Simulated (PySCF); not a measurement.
H₂O, charge +1, doublet, geometry from GFN2-xTB (a state made from the parent by changing its charge; the spin is typed, not shown lowest).

The PySCF input:
```python
from pyscf import gto, scf, dft

mol = gto.Mole()
mol.atom = '''
    O     0.00838048    0.00164066    0.09925610
    H    -0.05320696    0.86638286   -0.40979171
    H    -0.01383690   -0.87950812   -0.38425707
'''
mol.basis = 'def2-svpd'
mol.charge = 1
mol.spin = 1
mol.verbose = 4
mol.build()

mf = dft.UKS(mol)
mf.xc = 'pbe0'
mf.grids.atom_grid = (99, 590)
mf.grids.prune = None
mf.kernel()
```

Problem. Give the total energy at the level PBE0/def2-SVPD (PySCF).

Solution. -75.831764 Ha

Problem. What Mulliken (on the basis functions themselves) charges in atom order does PBE0/def2-SVPD give?

Solution. O1 0.19, H2 0.41, H3 0.41

Problem. What HOMO energy does PBE0/def2-SVPD give?

Solution. -22.25 eV

Problem. What is the computed nuclear repulsion energy (PBE0/def2-SVPD)?

Solution. 8.7249 Eh

These values belong to the state on which the SCF converged, which isn't shown to be the lowest.
